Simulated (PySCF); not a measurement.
## Calculated NMR data

- PBE0/pcSseg-1 with gauge-including orbitals
- GFN2-xTB structure
- code: PySCF
- relativity neglected, one averaged value for each set of equivalent atoms, isolated molecule, a single conformation

Chemical shifts δ = σref − σ; 1H (σref 31.72), 13C (σref 186.93) vs TMS, all at this level. Splittings of carbon signals by F and P are missing where no couplings were computed. Where no couplings were computed, multiplicities follow the n + 1 count of equivalent neighbours, and m marks all less simple cases (inequivalent or close neighbours, rings, F or P nearby). Shifts are as computed. Against solution values, carbons near 30 ppm lie about +3 ppm off and those near 130 ppm about +5 ppm; carbons on Cl a further +6 ppm. Of 1211 compounds with measured shifts, 218 miss one by over three times the rms of a fit or turn the order of signals round; such compounds aren't used in these exercises. Carbons bonded to Cl come out too deshielded.

Compound 1 (C₇H₈ClP). 1H NMR (500 MHz, computed): δ 7.89 (m, 1H), 7.75 (m, 1H), 2.80 (m, 3H), 2.80 (m, 3H). 13C{1H} NMR (computed): δ 179.6 (C), 175.6 (C), 147.5 (C), 139.6 (CH), 137.5 (CH), 27.6 (CH3), 26.2 (CH3). Structure: `Cc1ccc(Cl)c(C)p1`.

Compound 2 (C₆H₁₂OSi). 1H NMR (500 MHz, computed): δ 4.14 (s, 3H), 2.35 (s, 3H), 1.57 (m, 1H), 1.25 (s, 3H), 1.17 (m, 1H), 0.80 (m, 1H). 13C{1H} NMR (computed): δ 217.4, 36.2, 32.7, 32.7, 25.4, 16.7. Structure: `CC(=O)[C@@H]1C[C@]1(C)[SiH3]`.

Time and hardware: of two timed runs behind this (PBE0/pcSseg-1 NMR shielding; inputs of 17 to 20 atoms), the shorter took 29 s of wall time and the longer 65 s, on one thread of Arm Neoverse N1 (where recorded). Some hosts were shared with other jobs.
